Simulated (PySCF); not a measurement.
# How methods differ on the ionisation energy of Rn⁺

Rn⁺ [Xe] 4f14 5d10 6s2 6p5 (2P) → Rn²⁺ [Xe] 4f14 5d10 6s2 6p4 (3P), as a difference of total energies. Computed with PySCF 2.14 in aug-cc-pVQZ-PP with ECP60MDF (7s7p5d3f2g, 92 functions), with a scalar-relativistic core potential. Correlated levels: valence: 5s2 5p6 5d10 frozen. The calculations carry no spin-orbit coupling.

```
           method  ionisation energy (eV)
              UHF                  18.833
              LDA                  20.162
              PBE                  19.818
             PBE0                  19.857
           r2SCAN                  19.814
          r2SCAN0                  19.856
            M06-L                  19.628
             MN15                  19.773
           PBEsol                  19.855
    MP2 (valence)                  19.643
SCS-MP2 (valence)                  19.667
```

How much does correlation contribute at MP2 (valence)?

19.643 − (18.833) = 0.810 eV, measured against UHF.

Spin-orbit coupling is strong in these open shells (close to jj coupling). The scalar numbers leave it out and a first-order estimate fails, so it can dominate the gap to the real levels.

Errors of the correlated levels include the incompleteness of this basis and the frozen core.

For comparison: 18.99 ± 0.06 eV (theoretical estimate listed by NIST; NIST Atomic Spectra Database, ionization energies).
